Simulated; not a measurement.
Reactions of CH$_{3}$NSi (`N#C[SiH3]`).

Gas-phase electronic energies from the program, PBE0-D4/def2-TZVP geometries. CBS: MP2 limit from def2 TZ/QZ plus the TZ coupled-cluster correction, frozen cores. Small cases extrapolate CCSD(T) itself. Double bonds are as drawn, so ΔE can hold a change between cis and trans. DFT in def2-TZVPP. Scalar relativity is left out up to krypton. Each species was taken in one conformer, which may not be the lowest.

```csv
reaction,CCSD(T)/CBS(def2) (eV)
`N#C[SiH3]` + `C[CH2][ZnH]` → `CC[SiH2]C#N` + `[ZnH2]`,-0.29
`N#C[SiH3]` + `C/C=C/O` → `C/C=C(\O)[SiH3]` + `C#N`,0.46
`N#C[SiH3]` → `C#N` + `[SiH2]`,?
`N#C[SiH3]` + `C[SiH](N)N` → `C[SiH](N)NC#N` + SiH₄,0.72
```

(1) Fill in the missing values. (Best estimate.)

Largest T1 diagnostic: 0.016, for `[ZnH2]`.

Extrapolated directly: `N#C[SiH3]` → `C#N` + `[SiH2]`.

Answers

(1) Computed: `N#C[SiH3]` → `C#N` + `[SiH2]`: +2.87 eV.

Wall-clock times of runs on species here: CCSD(T)/def2-TZVPP single point (9 runs), 0.35 s to 8 min each. They ran on 2 to 4 threads of various Arm Neoverse and Intel Xeon processors (where recorded). Some shared hosts; development build.
